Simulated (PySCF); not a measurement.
Si(H)2(OMe)(NH2) (CH7NOSi), SMILES O([SiH2]N)C. Atoms are numbered in the order given.

```xyz
11

Si     0.4770     0.5230     0.0000
N     -0.3954     2.0026     0.0000
O     -0.5365    -0.8086     0.0000
C     -0.0907    -2.1416     0.0000
H      1.3220     0.4808    -1.2295
H      1.3220     0.4808     1.2295
H     -0.8950     2.2934     0.8352
H     -0.8950     2.2934    -0.8352
H      0.5181    -2.3790    -0.8945
H      0.5181    -2.3790     0.8945
H     -0.9648    -2.8123     0.0000
```

Geometry optimised at B3LYP-D3(BJ)/def2-SVP. The values are those of a single conformer.

Method: PySCF with CAM-B3LYP/def2-TZVP.

Atomic charges (e):

| atom | Mulliken | Löwdin | IAO | meta-Löwdin |
|---|---|---|---|---|
| Si1 | 0.51 | 0.09 | 1.14 | 0.98 |
| N2 | -0.63 | -0.27 | -0.86 | -0.73 |
| O3 | -0.36 | 0.03 | -0.67 | -0.64 |
| C4 | -0.19 | -0.38 | -0.18 | -0.10 |
| H5 | -0.08 | -0.05 | -0.18 | -0.14 |
| H6 | -0.08 | -0.05 | -0.18 | -0.14 |
| H7 | 0.23 | 0.16 | 0.27 | 0.24 |
| H8 | 0.23 | 0.16 | 0.27 | 0.24 |
| H9 | 0.11 | 0.10 | 0.12 | 0.10 |
| H10 | 0.11 | 0.10 | 0.12 | 0.10 |
| H11 | 0.12 | 0.11 | 0.15 | 0.12 |

Computed Mayer and Wiberg (Löwdin basis) orders of the bonds:
| bond | Mayer | Wiberg |
|---|---|---|
| Si1–N2 | 1.20 | 1.57 |
| Si1–O3 | 1.10 | 1.52 |
| O3–C4 | 0.96 | 1.55 |
| Si1–H5 | 0.95 | 0.93 |
| Si1–H6 | 0.95 | 0.93 |
| N2–H7 | 0.92 | 0.95 |
| N2–H8 | 0.92 | 0.95 |
| C4–H9 | 0.97 | 0.94 |
| C4–H10 | 0.97 | 0.94 |
| C4–H11 | 0.97 | 0.94 |
